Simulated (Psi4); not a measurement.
trans-1,3-butadiene (C4H6), singlet, at a GFN2-xTB geometry.

Psi4 was given this input:
```
memory 2 GB

molecule mol {
0 1
  C     0.600984    1.729885    0.006604
  C     0.601825    0.401396    0.004979
  C    -0.601825   -0.401396   -0.004979
  C    -0.600984   -1.729885   -0.006604
  H     1.512320    2.302754    0.014100
  H    -0.318292    2.292931    0.000444
  H     1.537142   -0.143656    0.011281
  H    -1.537142    0.143656   -0.011281
  H     0.318292   -2.292931   -0.000444
  H    -1.512320   -2.302754   -0.014100
}

set basis 6-311++g**
set reference rks

energy('cam-b3lyp')
print_variables()
```

Task: What does this run give for the total energy, nuclear repulsion energy, dipole moment?

Result: 
The total energy is -155.9359 Eh and the nuclear repulsion energy is 104.5032 Eh. The dipole moment is 0.00 D.
